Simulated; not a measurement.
Values are calculated unless marked as measured or tabulated.
Ac, configuration [Hg] 6p5.5 6d1.5 7s2 (fractional occupations, a model configuration).

Level of theory: scalar-relativistic Kohn-Sham, Wu-Cohen GGA, spin-polarised, spherical densities, finite nucleus; open shells are filled with parallel spins first (spin-orbit coupling, left out, can overturn this in heavy ions); Fermi nuclear charge, rms radius 5.6697 fm (a radial shooting solver on a logarithmic mesh with Libxc functionals).

Energy parts (hartree):
total: -25689.6149
kinetic: 29787.0211
electron-nucleus: -64664.4573
Hartree: 9630.8582
exchange-correlation: -443.0370

Orbitals (lengths in bohr, moments of r in powers of bohr; <r^-3> diverges for s and p1/2; r(max) is where P^2 peaks; r(90%) holds 90 % of the orbital's charge):
orbital  occ.  eigenvalue (hartree)      <r>  r(90%)    r(max)  <r^-3>
1s up       1             -3931.544  0.01433  0.0265  0.008619       -
1s down     1             -3931.544  0.01433  0.0265  0.008619       -
2s up       1             -725.9204  0.06022  0.0939   0.05081       -
2s down     1             -725.9194  0.06022  0.0939   0.05081       -
2p up       3             -610.0676  0.05562  0.0909   0.04303   41310
2p down     3             -610.0666  0.05562  0.0909   0.04303   41310
3s up       1             -181.0662   0.1553   0.228    0.1436       -
3s down     1             -181.0656   0.1553   0.228    0.1436       -
3p up       3             -148.6016   0.1588   0.238    0.1455    9889
3p down     3             -148.6008   0.1588   0.238    0.1455    9889
3d up       5             -118.8735   0.1442   0.223    0.1188    1131
3d down     5             -118.8726   0.1442   0.223    0.1188    1131
4s up       1             -45.01845   0.3379   0.483    0.3204       -
4s down     1             -45.01722   0.3379   0.483    0.3204       -
4p up       3             -34.39311   0.3625   0.524    0.3409    2551
4p down     3             -34.39187   0.3625   0.524    0.3409    2551
4d up       5             -23.17545   0.3774   0.559    0.3445   263.8
4d down     5             -23.17406   0.3774   0.559    0.3445   263.8
4f up       7             -11.10654   0.3787   0.590    0.3019   57.68
4f down     7             -11.10505   0.3787   0.590    0.3019   57.69
5s up       1              -9.69594   0.7142    1.01    0.6739       -
5s down     1              -9.69219   0.7142    1.01    0.6739       -
5p up       3              -6.48589   0.8045    1.15    0.7484   572.1
5p down     3              -6.48214   0.8044    1.15    0.7484   572.2
5d up       5              -2.99377   0.9606    1.40    0.8568   46.61
5d down     5              -2.98880   0.9596    1.40    0.8568   46.67
6s up       1              -1.53746    1.597    2.27     1.461       -
6s down     1              -1.51679    1.590    2.26     1.457       -
6p up       3              -0.78273    1.965    2.84     1.745   89.79
6p down   2.5              -0.75372    1.957    2.82     1.737   91.40
6d up     1.5              -0.10944    3.333    5.15     2.592   3.265
6d down     0              -0.07969    3.482    5.48     2.607   3.054
7s up       1              -0.16269    4.165    6.02     3.657       -
7s down     1              -0.13971    4.294    6.25     3.727       -
7p up       0              -0.04876    5.960    8.91     4.951   7.851
7p down     0              -0.03663    6.375    9.63     5.130   6.422

The highest occupied level is 6d up at -2.978 eV. Spin moment in Bohr magnetons: 2.

Time and hardware: the calculation behind this took 0.28 s of wall time on one thread (processor not recorded).
